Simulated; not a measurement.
## Nudged elastic band run: BF3H2

input.yaml

```yaml
crystal:
  periodic: [false, false, false]
  atoms:
    - { symbol: B, position_ang: [-0.0089, 0.417685, 0.025752] }
    - { symbol: F, position_ang: [-0.015484, 0.805152, 1.278457] }
    - { symbol: F, position_ang: [1.128445, 0.26561, -0.607772] }
    - { symbol: F, position_ang: [-1.140367, 0.205698, -0.600978] }
    - { symbol: H, position_ang: [0.085689, -2.272838, 0.675757] }
    - { symbol: H, position_ang: [0.062016, -1.947206, 1.362984] }
basis:
  gaussian: { orbitals: def2-SVP }
hamiltonian:
  xc: pbe0
  dispersion: d4
neb:
  order_check: false
  images: 7
  f_tol: 0.05
  max_iterations: 60
  initial_path: linear
  final_atoms:
    - { symbol: B, position_ang: [-0.00407595, -0.40684907, -0.42940327] }
    - { symbol: F, position_ang: [-0.03463594, -0.09289212, 1.83884551] }
    - { symbol: F, position_ang: [1.13709111, 0.22845834, -0.60466674] }
    - { symbol: F, position_ang: [-1.12366402, 0.25311212, -0.63948644] }
    - { symbol: H, position_ang: [-0.01735155, -1.60121677, -0.26727017] }
    - { symbol: H, position_ang: [0.15403535, -0.9065115, 2.23618112] }
```

Command:

```bash
$ dft run input.yaml --threads 1 --pin off --max-ram 2048MiB --backend cpu --events-out ev --progress --plain --runs-dir out
```

Output, in part (warnings, iteration lines, the closing report on the highest movable image, with atoms numbered from 0):

```
NEB end point (image 0): max|allowed force component| = 1.703e-2 eV/Å (the criterion of neb.relax_end_points is 1.000e-2)
NEB end point (image 8): max|allowed force component| = 2.394e-2 eV/Å (the criterion of neb.relax_end_points is 1.000e-2)
NEB iter   1: max|band force component| = 7.762e0 eV/Å  barrier→ = 5.9987 eV  barrier← = 4.7711 eV  Δτ_max = 0.2000 Å  (222 SCF iters)
NEB iter   2: max|band force component| = 6.403e0 eV/Å  barrier→ = 3.7473 eV  barrier← = 2.5197 eV  Δτ_max = 0.2000 Å  (214 SCF iters)
NEB iter   3: max|band force component| = 4.665e0 eV/Å  barrier→ = 2.4199 eV  barrier← = 1.1923 eV  Δτ_max = 0.1013 Å  (201 SCF iters)
NEB iter   4: max|band force component| = 4.874e0 eV/Å  barrier→ = 1.9828 eV  barrier← = 0.7552 eV  Δτ_max = 0.2000 Å  (192 SCF iters)
NEB iter   5: max|band force component| = 3.041e0 eV/Å  barrier→ = 2.0824 eV  barrier← = 0.8548 eV  Δτ_max = 0.2000 Å  (190 SCF iters)
NEB iter   6: max|band force component| = 1.409e0 eV/Å  barrier→ = 1.8530 eV  barrier← = 0.6254 eV  Δτ_max = 0.0901 Å  (195 SCF iters)
NEB iter   7: max|band force component| = 9.311e-1 eV/Å  barrier→ = 1.7987 eV  barrier← = 0.5711 eV  Δτ_max = 0.1366 Å  (194 SCF iters)
NEB iter   8: max|band force component| = 7.443e0 eV/Å  barrier→ = 1.8774 eV  barrier← = 0.6498 eV  Δτ_max = 0.0696 Å  (196 SCF iters)
NEB iter   9: max|band force component| = 3.230e0 eV/Å  barrier→ = 1.8388 eV  barrier← = 0.6112 eV  Δτ_max = 0.1446 Å  (192 SCF iters)
NEB iter  10: max|band force component| = 1.608e0 eV/Å  barrier→ = 1.7701 eV  barrier← = 0.5425 eV  Δτ_max = 0.1335 Å  (202 SCF iters)
NEB iter  11: max|band force component| = 3.661e0 eV/Å  barrier→ = 1.7720 eV  barrier← = 0.5444 eV  Δτ_max = 0.0666 Å  (193 SCF iters)
NEB iter  12: max|band force component| = 5.406e-1 eV/Å  barrier→ = 1.7378 eV  barrier← = 0.5102 eV  Δτ_max = 0.0184 Å  (190 SCF iters)
NEB iter  13: max|band force component| = 6.704e-1 eV/Å  barrier→ = 1.7378 eV  barrier← = 0.5102 eV  CI = image 5  Δτ_max = 0.1163 Å  (157 SCF iters)
NEB iter  14: max|band force component| = 4.299e-1 eV/Å  barrier→ = 1.9078 eV  barrier← = 0.6802 eV  CI = image 5  Δτ_max = 0.0279 Å  (191 SCF iters)
NEB iter  15: max|band force component| = 2.217e-1 eV/Å  barrier→ = 1.9086 eV  barrier← = 0.6810 eV  CI = image 5  Δτ_max = 0.0177 Å  (195 SCF iters)
NEB iter  16: max|band force component| = 6.434e-2 eV/Å  barrier→ = 1.9055 eV  barrier← = 0.6779 eV  CI = image 5  Δτ_max = 0.0565 Å  (173 SCF iters)
NEB iter  17: max|band force component| = 1.850e0 eV/Å  barrier→ = 1.9054 eV  barrier← = 0.6777 eV  CI = image 5  Δτ_max = 0.0279 Å  (164 SCF iters)
NEB iter  18: max|band force component| = 6.545e-1 eV/Å  barrier→ = 1.9054 eV  barrier← = 0.6777 eV  CI = image 5  Δτ_max = 0.0563 Å  (149 SCF iters)
NEB iter  19: max|band force component| = 1.022e0 eV/Å  barrier→ = 1.9053 eV  barrier← = 0.6777 eV  CI = image 5  Δτ_max = 0.0255 Å  (162 SCF iters)
NEB iter  20: max|band force component| = 4.991e-1 eV/Å  barrier→ = 1.9053 eV  barrier← = 0.6777 eV  CI = image 5  Δτ_max = 0.0281 Å  (145 SCF iters)
NEB iter  21: max|band force component| = 6.748e-2 eV/Å  barrier→ = 1.9053 eV  barrier← = 0.6777 eV  CI = image 5  Δτ_max = 0.0140 Å  (143 SCF iters)
NEB iter  22: max|band force component| = 2.711e-2 eV/Å  barrier→ = 1.9053 eV  barrier← = 0.6777 eV  CI = image 5  Δτ_max = 0.0000 Å  (306 SCF iters)
Total energy: -8846.17105298 eV, -325.0907900471 hartree
Atom 0 at     0.015651    -0.309647    -0.010728 Å, force     0.000296     0.000111    -0.000084 eV/Å
Atom 1 at     0.000848     0.237355     1.497114 Å, force     0.000098     0.000045    -0.000080 eV/Å
Atom 2 at     1.155879     0.025292    -0.593273 Å, force     0.000014     0.000072     0.000097 eV/Å
Atom 3 at    -1.140543    -0.035693    -0.593661 Å, force    -0.000149    -0.000158     0.000096 eV/Å
Atom 4 at     0.048699    -1.554355     0.487925 Å, force    -0.000145    -0.000003     0.000012 eV/Å
Atom 5 at     0.030864    -0.888851     1.346823 Å, force    -0.000113    -0.000067    -0.000040 eV/Å
Dipole moment:     0.008874    -0.335637     0.275685 e Å
```

It converged. Another band between the same ends (7 images) ends at a top of the same energy, where a vibrational analysis finds 1 clearly imaginary mode. The orbitals stay closed-shell, which can raise the energy where a bond breaks towards radicals; this wasn't checked here.

Final band (atoms are numbered from 1 in the order of the input):

| image | path coordinate (Å) | energy (eV) | B1–F2 (Å) | H5–H6 (Å) | B1–H5 (Å) |
| --- | --- | --- | --- | --- | --- |
| 0 | 0.00 | 0.00 | 1.31 | 0.76 | 2.77 |
| 1 | 0.36 | 0.01 | 1.31 | 0.76 | 2.46 |
| 2 | 0.71 | 0.08 | 1.32 | 0.76 | 2.14 |
| 3 | 1.07 | 0.35 | 1.34 | 0.77 | 1.83 |
| 4 | 1.43 | 1.15 | 1.42 | 0.84 | 1.53 |
| 5 | 1.78 | 1.91 | 1.60 | 1.09 | 1.34 |
| 6 | 2.23 | 1.44 | 1.94 | 1.53 | 1.23 |
| 7 | 2.68 | 1.26 | 2.17 | 2.05 | 1.21 |
| 8 | 3.12 | 1.23 | 2.29 | 2.60 | 1.21 |

Time of the run: 4.3 min on 1 thread of Arm Neoverse V1 (shared host), peak memory 0.13 GiB.
